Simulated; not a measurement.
The numbers below are computed, except where a source is named.
Species: neutral fermium. Configuration: [Rn] 5f12 7s1 7p1 (not the ground configuration).

Level of theory: Dirac Kohn-Sham, PBE, spin-unpolarised, spherical densities, finite nucleus; open shells are shared between the two j in proportion to 2j + 1; Fermi nuclear charge, rms radius 5.89 fm (estimated from 0.836 A^(1/3) + 0.57 fm) (a radial shooting solver on a logarithmic mesh with Libxc functionals).

Energy parts (eV):
total: -949161.31
kinetic: 1221539.06
electron-nucleus: -2505214.66
Hartree: 349775.74
exchange-correlation: -15261.46

Orbitals (lengths in bohr, moments of r in powers of bohr; r(90%) holds 90 % of the orbital's charge):
1s1/2: occ. 2; eigenvalue (eV) -142138.6; r(90%) 0.0225
2s1/2: occ. 2; eigenvalue (eV) -27427.36; r(90%) 0.0789
2p1/2: occ. 2; eigenvalue (eV) -26567.44; r(90%) 0.0677
2p3/2: occ. 4; eigenvalue (eV) -20721.27; r(90%) 0.0828
3s1/2: occ. 2; eigenvalue (eV) -7102.492; r(90%) 0.192
3p1/2: occ. 2; eigenvalue (eV) -6699.479; r(90%) 0.184
3p3/2: occ. 4; eigenvalue (eV) -5323.308; r(90%) 0.212
3d3/2: occ. 4; eigenvalue (eV) -4687.834; r(90%) 0.188
3d5/2: occ. 6; eigenvalue (eV) -4423.388; r(90%) 0.196
4s1/2: occ. 2; eigenvalue (eV) -1893.740; r(90%) 0.400
4p1/2: occ. 2; eigenvalue (eV) -1705.391; r(90%) 0.400
4p3/2: occ. 4; eigenvalue (eV) -1331.833; r(90%) 0.454
4d3/2: occ. 4; eigenvalue (eV) -1034.112; r(90%) 0.456
4d5/2: occ. 6; eigenvalue (eV) -967.7816; r(90%) 0.471
4f5/2: occ. 6; eigenvalue (eV) -575.4643; r(90%) 0.464
4f7/2: occ. 8; eigenvalue (eV) -557.0420; r(90%) 0.471
5s1/2: occ. 2; eigenvalue (eV) -435.1581; r(90%) 0.800
5p1/2: occ. 2; eigenvalue (eV) -357.1758; r(90%) 0.830
5p3/2: occ. 4; eigenvalue (eV) -260.5039; r(90%) 0.946
5d3/2: occ. 4; eigenvalue (eV) -146.2522; r(90%) 1.06
5d5/2: occ. 6; eigenvalue (eV) -131.9593; r(90%) 1.10
5f5/2: occ. 5.14286; eigenvalue (eV) -7.7972; r(90%) 1.78
5f7/2: occ. 6.85714; eigenvalue (eV) -5.8378; r(90%) 1.87
6s1/2: occ. 2; eigenvalue (eV) -61.3021; r(90%) 1.79
6p1/2: occ. 2; eigenvalue (eV) -38.1934; r(90%) 2.03
6p3/2: occ. 4; eigenvalue (eV) -23.5734; r(90%) 2.47
7s1/2: occ. 1; eigenvalue (eV) -5.1712; r(90%) 5.54
7p1/2: occ. 0.333333; eigenvalue (eV) -2.1764; r(90%) 7.68
7p3/2: occ. 0.666667; eigenvalue (eV) -1.4751; r(90%) 9.29

The highest occupied level is 7p3/2 at -1.475 eV. The electron density at the nucleus is 1.218e+07 e/bohr^3. Summed over all electrons, <r^2> = 108.6 bohr^2, which gives a Langevin (diamagnetic) susceptibility term of -86 x 10^-6 cm^3/mol. The density falls to 0.001 e/bohr^3 at r = 5.16 bohr.

Run time: the calculation behind this took 0.25 s of wall time on one thread (processor not recorded).
